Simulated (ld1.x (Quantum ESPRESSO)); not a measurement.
## Building the TM potential for Ho (Z = 67) (LDA (PZ), scalar-relativistic).

- Element: holmium
- Generator: ld1.x (Quantum ESPRESSO) 7.5
- Type: norm-conserving Troullier–Martins (Kleinman–Bylander form)
- Functional: LDA (PZ)
- Relativity: scalar-relativistic
- Frozen core: [Kr] 4d10
- Valence charge: 21
- Reference configuration: 4f10 5s2 5p6 5d0 6s0 6p0 (charge +3)
- Partial waves: 5s (bound): rc 1.80 bohr; 5p (bound): rc 1.85 bohr; 4f (bound): rc 0.65 bohr; 5d (bound, empty): rc 2.10 bohr
- Local potential: the d channel
- Core correction: none

**Question.** Does the generator finish with these settings?

**Answer.** No. ld1.x (Quantum ESPRESSO) 7.5 stopped with "run_pseudo: Errors in PS-KS equation": the pseudo-atom solver did not find the valence states with the expected number of nodes, which is the usual sign of a ghost state.

Run time: the run behind this lasted 0.78 s of wall time on one thread (processor not recorded).
